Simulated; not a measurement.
Correlation energies from several functionals, in hartree. Species: Tb4+ [Xe] 4f7; Ce4+ [Xe]; As [Ar] 3d10 4s2 4p3. Calculated with a radial shooting solver on a logarithmic mesh with Libxc functionals: non-relativistic Kohn-Sham, r2SCAN, spin-polarised, spherical densities, point nucleus; meta-GGA in the generalised Kohn-Sham scheme. Every spin shell is full or empty, so the densities are truly spherical. Functionals are evaluated on that one density, not self-consistently.

| functional | Tb4+ | Ce4+ | As |
|---|---|---|---|
| PW92 | -6.2280 | -5.4018 | -2.9280 |
| VWN5 | -6.2546 | -5.4247 | -2.9421 |
| PZ | -6.2206 | -5.4028 | -2.9223 |
| Chachiyo | -6.1461 | -5.3356 | -2.8829 |
| PBE | -3.5473 | -3.0255 | -1.5601 |
| PBEsol | -3.9925 | -3.4164 | -1.7862 |
| LYP | -3.2430 | -2.8299 | -1.5569 |
| AM05 | -5.8397 | -5.0452 | -2.7032 |
| OP (B88) | -3.1732 | -2.7617 | -1.4968 |
| TPSS | -3.5485 | -3.0273 | -1.5628 |
| r2SCAN | -3.5833 | -3.0315 | -1.5794 |
| Tao-Mo | -3.4527 | -2.9297 | -1.4880 |

Run times: 3 timed runs behind this needed 0.27 to 0.35 s of wall time each, on one thread (processor not recorded).
